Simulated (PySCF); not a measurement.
Work out the structure from these simulated measurements.

Formula: C5H13FOSi2.

* 1H NMR: chemical shifts (computed TMS as zero) by class: 4.63 (1 H), 4.62 (1 H), 4.52 (1 H), 4.26 (1 H), 4.04 (3 H), 2.98 (1 H), 2.22 (3 H), 1.31 (1 H), 1.14 (1 H) ppm [GIAO PBE0/pcSseg-1]
* Rotational structure: rotational constants A, B, C: 1.779, 0.707, 0.562 GHz [GFN2-xTB]
* NMR, other nuclei: isotropic shieldings of nuclei other than C and H, by class: -246 (1 O), 472 (1 F), 410 (1 Si), 413 (1 Si) ppm [GIAO PBE0/pcSseg-1]
* 13C NMR: chemical shifts (computed TMS as zero) by class: 221.4 (1 C), 82.4 (1 C), 43.9 (1 C), 30.8 (1 C), 9.6 (1 C) ppm [GIAO PBE0/pcSseg-1]
* Dipole: 4.33 D [PBE0/pcSseg-1]

Electronic properties: PySCF, gas phase, density fitting. Levels stand in brackets. Geometry: GFN2-xTB, one conformer, isolated molecule. GFN2-xTB frequencies show an imaginary mode (33i cm⁻¹), so this geometry is no minimum at that level. Each NMR value is the plain mean over a class of atoms that symmetry, rotation or inversion makes alike.

Q: Propose a structure and show how it fits.

A: Numbering: `[CH3:1][C:2](=[O:3])[C@@H:4]([SiH3:5])[CH2:6][SiH2:7][CH2:8][F:9]`. Its formula, C5H13FOSi2, gives 1 degree of unsaturation: 0 rings and 1 π bond in the structure found. 5 carbons fall into 5 classes; from least to most shielded: ketone carbonyl carbon [C2] (221.4 ppm), sp3 C–F carbon [C8] (82.4 ppm), sp3 carbon bound to silicon [C4] (43.9 ppm), methyl carbon next to a carbonyl [C1] (30.8 ppm), sp3 carbon bound to silicon [C6] (9.6 ppm). Hydrogen classes from least to most shielded: 1 H on an SiH2 silicon, Si7 (4.63 ppm), 1 H on an SiH2 silicon, Si7 (4.62 ppm), 1 H on an sp3 C–F carbon, C8 (4.52 ppm), 1 H on an sp3 C–F carbon, C8 (4.26 ppm), 3 H on an SiH3 silicon, Si5 (4.04 ppm), 1 H on an sp3 carbon bound to silicon, C4 (2.98 ppm), 3 H on a methyl carbon next to a carbonyl, C1 (2.22 ppm), 1 H on an sp3 carbon bound to silicon, C6 (1.31 ppm), 1 H on an sp3 carbon bound to silicon, C6 (1.14 ppm). The other shieldings belong to: -246 ppm, ketone oxygen [O3]; 472 ppm, alkyl fluorine [F9]; 410 ppm, SiH3 silicon [Si5]; 413 ppm, SiH2 silicon [Si7]. The optimised geometry has point group C1 and is an asymmetric top. Structure: `CC(=O)[C@@H]([SiH3])C[SiH2]CF`. Computed isomers that give other values at the same levels: `C[SiH](C)[Si@@H](C)[C@H](F)C=O` (13C chemical shifts (computed TMS as zero) by class: 211.8 (1 C), 98.7 (1 C), -3.3 (1 C), -4.8 (1 C), -9.4 (1 C) ppm); `CO[C@@H](F)[SiH2][SiH2]C1CC1` (13C chemical shifts (computed TMS as zero) by class: 119.2 (1 C), 59.4 (1 C), 7.3 (1 C), 5.0 (1 C), -6.7 (1 C) ppm); `C=C(F)C[Si@](C)([SiH3])OC` (13C chemical shifts (computed TMS as zero) by class: 176.0 (1 C), 93.2 (1 C), 53.3 (1 C), 29.8 (1 C), 2.3 (1 C) ppm). The assignments are read from this structure; whether some other isomer fits the data as well wasn't checked. The mirror image fits equally.

The values belong to the conformer `[CH3:1][C:2](=[O:3])[C@@H:4]([SiH3:5])[CH2:6][SiH2:7][CH2:8][F:9]`: C1–C2–C4–Si5 78°, C2–C4–C6–Si7 -33°, C4–C6–Si7–C8 -156°, C6–Si7–C8–F9 62°.

Run times: 4 timed runs behind this (PBE0/pcSseg-1 NMR shielding; inputs of 22 atoms) took 84 s to 2 min of wall time each, on one thread of AMD EPYC or Arm Neoverse N1. The hosts were shared with other jobs, which can slow a run.
